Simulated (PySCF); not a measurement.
`CC1=CC[C@@H](Cl)[C@H]1CO`, C$_{7}$H$_{11}$ClO

Geometry:
| atom | x (Å) | y (Å) | z (Å) |
| --- | --- | --- | --- |
| C1 | -1.567 | 1.813 | -0.169 |
| C2 | -0.965 | 0.467 | 0.032 |
| C3 | -1.560 | -0.713 | -0.083 |
| C4 | -0.634 | -1.854 | 0.222 |
| C5 | 0.530 | -1.139 | 0.918 |
| Cl6 | 2.080 | -1.984 | 0.659 |
| C7 | 0.495 | 0.311 | 0.397 |
| C8 | 1.391 | 0.563 | -0.834 |
| O9 | 2.725 | 0.823 | -0.498 |
| H10 | -2.623 | 1.725 | -0.410 |
| H11 | -1.459 | 2.411 | 0.735 |
| H12 | -1.066 | 2.343 | -0.977 |
| H13 | -2.585 | -0.879 | -0.361 |
| H14 | -1.090 | -2.612 | 0.859 |
| H15 | -0.307 | -2.344 | -0.699 |
| H16 | 0.379 | -1.142 | 2.000 |
| H17 | 0.805 | 1.019 | 1.170 |
| H18 | 1.311 | -0.287 | -1.525 |
| H19 | 1.043 | 1.459 | -1.353 |
| H20 | 3.092 | 0.030 | -0.084 |

Method used: GIAO B3LYP/pcSseg-1 magnetisability, rotational g tensor and spin-rotation constants, non-relativistic, gas phase (PySCF). Geometry: GFN2-xTB.

Problem. How diamagnetic is it, and how anisotropic?

Solution. Isotropic -1550 × 10⁻³⁰ J/T², or -93.4 × 10⁻⁶ cm³/mol; principal values -1610, -1541, -1499 × 10⁻³⁰ J/T², anisotropy 97 × 10⁻³⁰ J/T² (root of half the summed squared differences of the principal values). The susceptibility is in cgs units.

Problem. Split it along the inertial axes a, b, c into diamagnetic and paramagnetic parts about the centre of mass, with the quadrupole moment.

Solution. 
```tsv
axis	χ (10⁻⁶ cm³/mol)	diamagnetic (10⁻⁶ cm³/mol)	paramagnetic (10⁻⁶ cm³/mol)	summed x² of all electrons (Å²)	quadrupole Θ (D Å)
a	-95.9	-750.8	654.8	238.4	+2.83
b	-91.3	-1149.4	1058.1	144.4	-5.48
c	-92.9	-1624.1	1531.2	32.5	+2.65
```
Anisotropies 2χaa − χbb − χcc = -7.6 and 2χbb − χaa − χcc = +6.2 × 10⁻⁶ cm³/mol. Θ is traceless in Buckingham's convention.

Problem. And the rotational g tensor?

Solution. 
| axis | rotational constant (GHz) | g | nuclear part | electronic part |
| --- | --- | --- | --- | --- |
| a | 1.9494 | -0.0167 | 0.5830 | -0.5997 |
| b | 1.1521 | -0.0097 | 0.5630 | -0.5727 |
| c | 0.7862 | -0.0078 | 0.5577 | -0.5656 |

Asymmetric top; isotopes 12C, 35Cl, 1H, 16O; no vibrational averaging.

Time and hardware: the PySCF run behind this (20 atoms in its input) took 59 s of wall time on one thread of Intel Xeon 6975P-C, with a peak memory of 1 GiB. The host was shared with other jobs, which can slow a run.
